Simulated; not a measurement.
Reactions of `C[SiH2]C(F)(F)Cl`.

Computed with an electronic-structure code on PBE0-D4/def2-TZVP structures; ΔE is electronic, products minus reactants. CCSD(T)/CBS adds triple-zeta CCSD(T) − MP2 to the extrapolated MP2 energy (def2 sets, frozen cores). This one scheme is used for every species, atoms too. For atomizations the MP2-based limit and the directly extrapolated one differ by several kJ/mol either way, and by 10 to 25 for some Ge, Se and Sn compounds, so smaller differences from it don't rank the levels. Functionals use def2-TZVPP. B3LYP here is the variant with VWN-RPA as its local correlation; programs differ in this. Open shells (•) are unrestricted, without spin–orbit coupling. Spin–orbit coupling would lower the free atoms: a little for C, Cl, F, Si. Bonds to Se are less sure, by a few kJ/mol each and by 10 to 20 or more in all where they break to atoms, as the def2 sets lack core-valence functions. Scalar relativity is left out up to krypton. One conformer a species, not always the lowest.

```csv
reaction,ωB97X-V (kcal/mol),B3LYP-D4 (kcal/mol),ωB97M-V (kcal/mol),CCSD(T)/CBS(def2) (kcal/mol)
`C[SiH2]C(F)(F)Cl` + `N[SiH](O)F` → `C[SiH2][SiH](N)O` + `FC(F)(F)Cl`,45.1,47.1,47.4,49.1
`C[SiH2]C(F)(F)Cl` + `C[NH][Al]([Cl])[Cl]` → `FC(F)([SiH3])Cl` + `C[N](C)[Al]([Cl])[Cl]`,18.0,17.9,18.9,18.5
`C[SiH2]C(F)(F)Cl` → 2 C• + Cl• + 2 F• + 5 H• + Si•,933.3,924.1,932.6,927.8
`C[SiH2]C(F)(F)Cl` → `CC[Si](F)(F)Cl`,-130.9,-131.9,-132.9,-137.3
`C[SiH2]C(F)(F)Cl` + NH₃ → `C[SiH2]N` + `FC(F)Cl`,-14.7,-14.5,-14.6,-14.7
`C[SiH2]C(F)(F)Cl` + `C=CCCCl` → `C[SiH2]CCCl` + `C=CC(F)(F)Cl`,-5.4,-4.9,-5.6,-5.6
`C[SiH2]C(F)(F)Cl` → `FC[SiH](F)CCl`,-37.4,-38.5,-37.9,-40.6
`C[SiH2]C(F)(F)Cl` + `B[SeH]` → `B[Se][SiH2]C` + `FC(F)Cl`,-17.7,-17.7,-17.6,-19.1
`C[SiH2]C(F)(F)Cl` → `FC(F)Cl` + `C[SiH]`,54.7,51.2,51.5,52.1
`C[SiH2]C(F)(F)Cl` + H₂O → `C[SiH2]C(O)(F)F` + HCl,-9.1,-7.9,-8.5,-6.9
```

Largest T1 diagnostic: 0.013, for `B[SeH]`.

Wall-clock times of runs on species here (2 to 14 atoms): PBE0-D4/def2-TZVPP single point (21 runs), 0.2 to 4.3 s each on 2 to 4 threads; B97M-V/def2-TZVPP single point (16 runs), 0.55 to 11 s each on 2 to 4 threads; PBE0-D4/def2-TZVP relaxation (21 runs), 0.65 to 51 s each on 2 to 4 threads; CCSD(T)/def2-TZVPP single point (21 runs), 0.25 s to 11 min each on 2 to 4 threads, plus one NVIDIA H100 GPU for one of the runs. They ran on various AMD EPYC, Arm Neoverse and Intel Xeon processors (where recorded). Some hosts and some GPUs were shared, so the times are rough. The program was a development build.
